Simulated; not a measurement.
Values are calculated unless marked as measured or tabulated.
Ac5+, 84 electrons, occupied as [Hg] 6p4.

Code: a radial shooting solver on a logarithmic mesh with Libxc functionals. Model: Dirac Kohn-Sham, PBE, spin-unpolarised, spherical densities, point nucleus; open shells fill j = l - 1/2 first.

Energy parts (hartree):
| part | energy |
|---|---|
| total | -25781.1125 |
| kinetic | 31098.7116 |
| electron-nucleus | -65964.9904 |
| Hartree | 9534.1964 |
| exchange-correlation | -449.0301 |

Orbitals (lengths in bohr, moments of r in powers of bohr):
orbital	occ.	eigenvalue (hartree)	<r^2>	small-component weight
1s1/2	2	-3929.991	0.0002867	1.18e-01
2s1/2	2	-726.1715	0.004250	2.77e-02
2p1/2	2	-699.3609	0.002950	2.78e-02
2p3/2	4	-579.8717	0.004120	2.38e-02
3s1/2	2	-182.3878	0.02749	9.44e-03
3p1/2	2	-170.2533	0.02479	9.39e-03
3p3/2	4	-142.9670	0.03097	8.22e-03
3d3/2	4	-123.5887	0.02335	8.11e-03
3d5/2	6	-117.9628	0.02500	7.81e-03
4s1/2	2	-46.65656	0.1287	3.37e-03
4p1/2	2	-41.25390	0.1290	3.27e-03
4p3/2	4	-34.26355	0.1575	2.82e-03
4d3/2	4	-25.61065	0.1587	2.61e-03
4d5/2	6	-24.31537	0.1679	2.50e-03
4f5/2	6	-12.97772	0.1664	2.16e-03
4f7/2	8	-12.65141	0.1713	2.11e-03
5s1/2	2	-11.39268	0.5704	1.04e-03
5p1/2	2	-9.36081	0.6271	9.47e-04
5p3/2	4	-7.78940	0.7671	7.99e-04
5d3/2	4	-4.82931	1.004	6.16e-04
5d5/2	6	-4.60021	1.065	5.84e-04
6s1/2	2	-3.16229	2.671	2.63e-04
6p1/2	2	-2.56129	3.238	2.18e-04
6p3/2	2	-2.26662	3.923	1.84e-04

The highest occupied level is 6p3/2 at -61.678 eV. Summed over all electrons, <r^2> = 41.19 bohr^2, which gives a Langevin (diamagnetic) susceptibility term of -32.6 x 10^-6 cm^3/mol.

Run time: the run behind this took 0.15 s (wall time) on one thread (processor not recorded).
